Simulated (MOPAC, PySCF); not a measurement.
C3H8S, SMILES `CC(C)S` (C–C–S–H torsion 63°), neutral singlet in the gas phase. 

Z-matrix (Å, degrees):
```
C
H 1 1.0956
C 1 1.5219 2 109.25
H 3 1.0904 1 111.43 2 56.78
H 3 1.0938 4 108.10 1 -121.56
H 3 1.0949 4 108.69 5 -116.74
C 1 1.5219 2 109.25 3 -123.06
H 7 1.0904 1 111.43 2 -56.78
H 7 1.0938 8 108.10 1 121.56
H 7 1.0949 8 108.69 9 116.74
S 1 1.8359 2 102.09 3 118.47
H 11 1.3454 1 95.94 2 -179.99
```
Charge 0, multiplicity 1.

All levels are single points at this geometry (r2SCAN-D4/def2-TZVP); Pople sets use spherical d functions. Orbital energies aren't observables, and empty levels follow the basis.

| level | HOMO (eV) | LUMO (eV) | gap (eV) | dipole (D) | vertical IE, Delta-SCF (eV) |
|---|---|---|---|---|---|
| PBE-D3(BJ)/def2-TZVP in PySCF | -5.47 | -0.43 | 5.04 | 1.64 | 8.92 |
| r2SCAN-D4/def2-TZVP in PySCF | -5.73 | -0.07 | 5.65 | 1.74 | 8.95 |
| B3LYP/6-311+G** in PySCF | -6.54 | -0.13 | 6.40 | 1.78 | – |
| B3LYP/6-31G* in PySCF | -6.34 | 0.79 | 7.12 | 1.82 | 9.02 |
| B3LYP/LANL2DZ in PySCF | -6.38 | 1.18 | 7.56 | 2.00 | – |
| M06-2X/6-31G* in PySCF | -7.82 | 1.90 | 9.72 | 1.83 | – |
| SVWN5/6-31G* in PySCF | -5.38 | -0.14 | 5.25 | 1.90 | 9.05 |
| HF/3-21G in PySCF | -9.71 | 5.17 | 14.87 | 2.22 | – |
| HF/STO-3G in PySCF | -6.94 | 11.84 | 18.79 | 1.02 | – |
| AM1 in MOPAC | -8.98 | 0.85 | 9.83 | 2.08 | – |
| PM3 in MOPAC | -9.29 | 0.43 | 9.72 | 2.10 | – |
| PM6 in MOPAC | -8.96 | 0.54 | 9.50 | 2.13 | – |
| PM7 in MOPAC | -8.88 | -0.29 | 8.59 | 2.24 | – |
